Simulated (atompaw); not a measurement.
## uranium (U): one change to a PAW (atompaw) potential, before and after

| Property | Result |
| --- | --- |
| Element | U |
| Generator | atompaw 4.2.0.5 |
| Type | PAW |
| Functional | LDA (PW92) |
| Relativity | scalar-relativistic |
| Frozen core | [Xe] 4f14 5d10 6s2 |
| Valence charge | 12 |
| Reference configuration | 5f3 6p6 6d1 7s0.5 7p0 (charge +1.5) |
| Partial waves | 7s (bound): rc 2.75 bohr; 7s channel at 0.15 Ry: rc 3.00 bohr; 6p (bound): rc 3.00 bohr; 7p (bound, empty): rc 2.70 bohr; 6d (bound): rc 3.00 bohr; 6d channel at -0.2 Ry: rc 3.00 bohr; 5f (bound): rc 1.60 bohr; 5f channel at -0.4 Ry: rc 1.60 bohr |
| Local potential | troulliermartins scheme with l = 4 at 0.5 Ry, radius 2.40 bohr |
| Core correction | smooth core density matched at 1.70 bohr |
| Augmentation charge | besselshape compensation charge, radius 2.90 bohr; PAW radius 3.00 bohr; waves and projectors: custom polynom vanderbiltortho |

Change: core [Xe] 4f14 5d10, valence charge 14; reference 5f4 6s2 6p6 6d0 7s2 7p0; waves now 6s (bound): rc 2.35 bohr; 7s (bound): rc 2.20 bohr; 6p (bound): rc 2.10 bohr; 7p (bound): rc 3.00 bohr; 6d (bound): rc 3.00 bohr; 6d channel at 2.1 Ry: rc 3.00 bohr; 5f (bound): rc 1.25 bohr; 5f channel at 2.2 Ry: rc 3.00 bohr; local potential troulliermartins scheme with l = 4 at 0.5 Ry, radius 2.55 bohr; core correction smooth core density matched at 1.55 bohr; augmentation besselshape compensation charge, radius 2.65 bohr; PAW radius 3.00 bohr; waves and projectors: custom polynom vanderbiltortho.

Cutoffs: the cutoffs (Ry, on a coarse ladder) from which the occupation-weighted sum of valence levels, in a spherical-Bessel basis at the reference potential, stays within 10 and 1 mRy of its value at 400 Ry; they do not see the model core or the augmentation charge, which bear on the density cutoff.

Problem. What does the change do?

Solution. The potential gets harder (60 Ry and 90 Ry → 80 Ry and 140 Ry); the bound ghost in p, s disappears; the range in which the s phases agree widens (upper end 1.6 → 4.5); the range in which the p phases agree narrows (upper end at the end of the scan → 1.0). The added semicore shells are compact, so their waves need more plane waves. Several settings change at once here, so the effects cannot be laid on one of them.

| quantity | base | changed |
| --- | --- | --- |
| cutoff, loose | 60 Ry | 80 Ry |
| cutoff, tight | 90 Ry | 140 Ry |
| bound ghosts | s, p | none |
| s: phases at 3.01 bohr within 0.05 rad from the reference energy up to (Ry; the scan ends near 5) | 1.6 | 4.5 |
| p: phases at 3.01 bohr within 0.05 rad from the reference energy up to (Ry; the scan ends near 5) | to the end of the scan | 1.0 |
| d: phases at 3.01 bohr within 0.05 rad from the reference energy up to (Ry; the scan ends near 5) | 2.4 | to the end of the scan |
| f: phases at 3.01 bohr within 0.05 rad from the reference energy up to (Ry; the scan ends near 5) | to the end of the scan | 4.2 |
| lowest overlap eigenvalue by channel | s 0.04, p 0.87, d 0.93, f 0.96 | s 0.13, p 0.68, d 0.91, f 0.55 |

 A true bound ghost makes a file unfit for plane-wave use even where its test errors are small: the radial tests pick states by their node count and pass the ghost by. The cutoffs see the waves, projectors and local potential, not the compensation charge or the core.

Run times: of two timed runs behind this, the shorter took 11 s of wall time and the longer 2.3 min, on one thread (processor not recorded).
